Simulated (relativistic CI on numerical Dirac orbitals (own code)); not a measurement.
Calculated at this level of theory: Dirac-Coulomb-Breit CI, KLI orbitals optimised for each configuration, model QED, unscaled Slater integrals (own radial code, finite nucleus).

Configuration list (outside the closed core [Ar] 3d10): 4s2.4p6.4d10.4f3, 4s2.4p6.4d9.4f4, 4s2.4p5.4d10.4f4, 4s2.4p6.4d10.4f2.5s, 4s2.4p6.4d10.4f2.5p, 4s2.4p4.4d10.4f5, 4s2.4p6.4d10.4f.5s2, 4s.4p6.4d10.4f4, 4s2.4p6.4d9.4f3.5s, 4s2.4p6.4d10.4f.5s.5p, 4s2.4p6.4d10.4f2.5d, 4s2.4p6.4d9.4f2.5s2, 4s2.4p6.4d10.4f.5p2, 4s2.4p6.4d10.4f.5s.5d, 4s2.4p6.4d9.4f3.5p, 4s2.4p6.4d10.4f2.5f, 4p6.4d10.4f5, 4s2.4p6.4d10.4f2.5g, 4s2.4p6.4d10.4f.5p.5d, 4s2.4p6.4d10.4f2.6s, 4s2.4p5.4d10.4f3.5s, 4s2.4p5.4d10.4f2.5s2, 4s2.4p6.4d10.4f.5d2, 4s2.4p6.4d10.4f2.6p, 4s2.4p6.4d10.4f2.6d, 4s2.4p6.4d10.4f2.6g, 4s.4p6.4d10.4f2.5s2, 4s2.4p6.4d10.4f2.7s, 4p6.4d10.4f4.5s. Levels of other configurations are missing.

At this charge energies of transitions that change n are usually good to better than 1 %, and those within a shell (Δn = 0) to a few per cent.

Outline of the computed level scheme of Rf LVI. Lowest level of each configuration: 4s2.4p6.4d10.4f3 4I°_9/2 at 0.000 eV; 4s2.4p6.4d9.4f4 4H_9/2 at 360.033 eV.

Some strong electric-dipole decays among the lowest 45 levels: 4s2.4p6.4d9.4f4 4H_9/2 → 4s2.4p6.4d10.4f3 4I°_9/2 (5.0e+09 s⁻¹).

LS names give the leading component of a level, which can be under half, so a name can repeat, a term be missing and a line seem to break the LS rules.

Time and hardware: the calculation behind this needed 17 s of wall time on one thread (processor not recorded).
